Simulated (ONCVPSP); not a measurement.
Logarithmic derivatives: Am (Z = 95), ONCV

americium (Am), optimised norm-conserving Vanderbilt (ONCV), made with ONCVPSP 4.0.1 (LDA (Perdew-Zunger), scalar-relativistic). Core [Xe] 4f14 5d10 5f6, reference 6s2 6p6 6d1 7s1.5 7p0.5. Waves: 6s+7s: rc 2.05 bohr, ncon 4, nbas 7, qcut 5.1 1/bohr, 3 projectors, debl 3.3 Ha; 6p+7p: rc 2.95 bohr, ncon 3, nbas 7, qcut 5.5 1/bohr, 2 projectors; 6d: rc 3.55 bohr, ncon 4, nbas 9, qcut 4.5 1/bohr, 3 projectors, debl 3.2 Ha. Local part: polynomial inside 1.85 bohr (lpopt 5, dvloc0 0 Ha). Core correction: Teter function, fcfact 5, rcfact 1.3.

The phase is arctan(r·R′/R) of the radial function R(r), unwrapped; energies in Ha, scanned from -4 to 5 Ha. A pole is an energy at which the radial function vanishes at the test radius. The pseudo phase is shifted by a multiple of π to meet the all-electron one at the reference energy, and phase errors are pseudo minus all-electron; the curves can meet again beyond the range given. Levels narrower than the energy grid can be missing from the lists of poles.

```json
{"channel": "s", "radius (bohr)": "2.08", "reference energy (Ha)": "-0.19", "poles, all-electron": "-1.62", "poles, pseudo": "-1.62", "unbroken range about the reference energy with phases within 0.05 rad": "the whole range", "phase error 1 Ha above the reference energy (rad)": "+0.000"}
{"channel": "p", "radius (bohr)": "2.99", "reference energy (Ha)": "-0.06", "poles, all-electron": "-0.87, 1.99", "poles, pseudo": "-0.87, 1.93, 4.12", "unbroken range about the reference energy with phases within 0.05 rad": "below 2.6", "phase error 1 Ha above the reference energy (rad)": "-0.002"}
{"channel": "d", "radius (bohr)": "3.60", "reference energy (Ha)": "-0.11", "poles, all-electron": "0.11, 1.96, 4.92", "poles, pseudo": "0.11, 1.95, 4.91", "unbroken range about the reference energy with phases within 0.05 rad": "the whole range", "phase error 1 Ha above the reference energy (rad)": "-0.008"}
```

Phases in the d channel:

```tsv
E (Ha)	all-electron	pseudo
-3.98	1.460	1.460
-3.74	1.456	1.456
-3.50	1.452	1.452
-3.26	1.447	1.447
-3.02	1.441	1.441
-2.78	1.435	1.435
-2.54	1.427	1.427
-2.30	1.418	1.419
-2.06	1.408	1.408
-1.82	1.395	1.395
-1.58	1.378	1.378
-1.34	1.356	1.356
-1.10	1.324	1.324
-0.86	1.273	1.273
-0.62	1.173	1.173
-0.38	0.846	0.847
-0.14	-0.959	-0.959
0.10	-1.565	-1.564
0.34	-1.781	-1.780
0.58	-2.128	-2.129
0.82	-3.530	-3.541
1.06	-4.343	-4.347
1.30	-4.537	-4.539
1.54	-4.624	-4.625
1.78	-4.679	-4.681
2.02	-4.723	-4.724
2.26	-4.766	-4.767
2.50	-4.819	-4.819
2.74	-4.903	-4.904
2.98	-5.120	-5.120
3.22	-6.401	-6.402
3.46	-7.479	-7.480
3.70	-7.666	-7.667
3.94	-7.740	-7.741
4.18	-7.782	-7.782
4.42	-7.810	-7.811
4.66	-7.833	-7.834
4.90	-7.853	-7.854
```

Timing: the ONCVPSP run behind this took 7.3 s of wall time on one thread (processor not recorded).
